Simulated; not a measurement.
Ionisation ladder of manganese, from Mn I to Mn VIII. Each ion is in the ground configuration listed by NIST, and IE = E(next ion) - E(this ion). Calculated with a radial shooting solver on a logarithmic mesh with Libxc functionals: Dirac Kohn-Sham, PBEsol, spin-unpolarised, spherical densities, finite nucleus; open shells fill j = l - 1/2 first; Fermi nuclear charge, rms radius 3.7057 fm.

| species | configuration | E (hartree) | IE, Delta-SCF (eV) | <r> HOMO (bohr) | IE, NIST (eV) | kind | error (eV) |
|---|---|---|---|---|---|---|---|
| Mn I | [Ar] 3d5 4s2 | -1157.18995 | 8.428 | 3.08 | 7.434 | exp. | +0.994 |
| Mn II | [Ar] 3d5 4s1 | -1156.88022 | 15.505 | 2.80 | 15.640 | exp. | -0.135 |
| Mn III | [Ar] 3d5 | -1156.31041 | 32.387 | 1.15 | 33.67 | exp. | -1.281 |
| Mn IV | [Ar] 3d4 | -1155.12020 | 50.771 | 1.04 | 51.2 | semi-emp. | -0.439 |
| Mn V | [Ar] 3d3 | -1153.25439 | 71.472 | 0.965 | 72.4 | semi-emp. | -0.938 |
| Mn VI | [Ar] 3d2 | -1150.62785 | 94.320 | 0.906 | 95.60 | exp. | -1.284 |
| Mn VII | [Ar] 3d1 | -1147.16164 | 119.13 | 0.857 | 119.20 | exp. | -0.1 |
| Mn VIII | [Ar] | -1142.78375 | 195.65 | 0.814 | 195.5 | semi-emp. | +0.2 |

Reference values: NIST Atomic Spectra Database (exp. = measured, semi-emp. = semi-empirical, theory = theoretical value adopted there). Errors are taken from the NIST values before rounding. The ionisation energy per charge of the ion left behind rises most, in proportion, at Mn VIII ([Ar]), from 17.018 to 24.457 eV. Against the entries that are not theoretical the mean signed error is +0.7 % and the largest +13.4 %. Spin polarisation and multiplet splitting are left out, so open shells lie too high by an amount that depends on their filling.

Beside tabulated values, note that spin-unpolarised runs miss the spin-polarisation part of the exchange energy of open shells.

Run times: 9 timed runs behind this took 0.08 to 4.7 s of wall time each (median 0.1 s), on one thread (processor not recorded).
